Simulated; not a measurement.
One change: `O=C[BH][GeH3]` becomes `O=CBO[SiH3]`.

PBE0-D4/def2-TZVP geometries, multiplicity 1. Each molecule was computed in one conformer, which needn't be the lowest.

Scalar relativity is left out up to krypton.

| property | `O=C[BH][GeH3]` |
| --- | --- |
| HOMO energy (PBE/def2-TZVPP) / eV | -6.38 |
| ideal-gas entropy at 298 K and 1 bar (rigid rotor, harmonic PBE0-D4/def2-TZVP) / J/(mol·K) | 343 |
| HOMO–LUMO gap (ωB97M-V/def2-TZVPP) / eV | 10.17 |
| HOMO energy (ωB97M-V/def2-TZVPP) / eV | -10.05 |
| size of the dipole moment (B3LYP/def2-TZVPP) / D | 2.04 |
| LUMO energy (PBE0/def2-TZVPP) / eV | -1.83 |

Question: Give the same properties after the change, and the shifts. (Best estimate.)

Answer: the program gave:
```csv
property,`O=CBO[SiH3]`,shift
HOMO energy (PBE/def2-TZVPP) / eV,-5.87,0.51
"ideal-gas entropy at 298 K and 1 bar (rigid rotor, harmonic PBE0-D4/def2-TZVP) / J/(mol·K)",332,-11
HOMO–LUMO gap (ωB97M-V/def2-TZVPP) / eV,9.29,-0.88
HOMO energy (ωB97M-V/def2-TZVPP) / eV,-9.71,0.34
size of the dipole moment (B3LYP/def2-TZVPP) / D,1.16,-0.88
LUMO energy (PBE0/def2-TZVPP) / eV,-2.64,-0.81
```

With PBE0 the HOMO rises by 0.37 eV and the LUMO falls by 0.81 eV, so the gap narrows by about 1.18 eV. PBE moves the HOMO by 0.51 eV and ωB97M-V by 0.34 eV. The zero-point energy changes by 23.1 kJ/mol with +3 modes. Dipoles are sizes alone; their direction can turn.

B3LYP here is the variant with VWN-RPA as its local correlation; programs differ in this.

Positive LUMOs are unbound, so they and the gaps depend on the basis.

Wall-clock times of runs on species here (9 to 10 atoms): PBE0-D4/def2-TZVPP single point (2 runs), 2.2 to 3.9 s each; B97M-V/def2-TZVPP single point (2 runs), 8.5 to 16 s each; wB97M-V/def2-TZVPP single point (2 runs), 9.5 to 19 s each; PBE0-D4/def2-TZVP relaxation (2 runs), 24 s to 1.8 min each; PBE0-D4/def2-TZVP vibrational analysis (2 runs), 1.9 to 3 min each. They ran on 2 to 4 threads of Arm Neoverse V1 (where recorded). Some hosts were shared, so the times are rough. The program was a development build.
